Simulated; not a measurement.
System: CH₃Be, charge 1, multiplicity 1. It need not be the lowest isomer of its formula. SMILES: [Be+][CH3]

Atoms: Be1, C2, H3, H4, H5. Bonds: Be1-C2, C2-H3, C2-H4, C2-H5.

Optimised bond lengths (Å) and angles (degrees) at several levels: HF/def2-TZVP with the program; SVWN5/def2-TZVP with the program; B3LYP-D3(BJ)/def2-TZVP with the program.

| coordinate | HF/def2-TZVP | SVWN5/def2-TZVP | B3LYP-D3(BJ)/def2-TZVP |
|---|---|---|---|
| Be1-C2 | 1.674 | 1.633 | 1.656 |
| C2-H3 | 1.085 | 1.106 | 1.094 |
| Be1-C2-H3 | 109.3 | 109.6 | 109.2 |
| H3-C2-H4 | 109.7 | 109.3 | 109.8 |
